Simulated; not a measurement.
`[CH3][Zn][CH](F)S`. The species carries charge 0 and has multiplicity 1.

```xyz
10

C     1.150   -0.493    1.792
Zn    0.157   -0.342    0.139
C    -0.851   -0.116   -1.540
F    -2.143   -0.643   -1.459
S    -0.875    1.604   -2.052
H     2.218   -0.608    1.590
H     1.016    0.397    2.411
H     0.817   -1.361    2.366
H    -0.364   -0.616   -2.384
H    -1.126    2.177   -0.862
```

Task: List the harmonic frequencies (cm⁻¹, unscaled) at PBE0-D4/def2-TZVP. (Best estimate.)

Result: the program gave: 13i, 69, 96, 169, 229, 332, 379, 491, 582, 681, 682, 769, 918, 993, 1157, 1201, 1322, 1445, 1446, 2684, 3048, 3061, 3134, 3136.

Wall time of a run on this molecule: PBE0-D4/def2-TZVP vibrational analysis, 2.4 min. It ran on 4 threads of Intel Xeon Platinum 8488C. Shared host; development build.
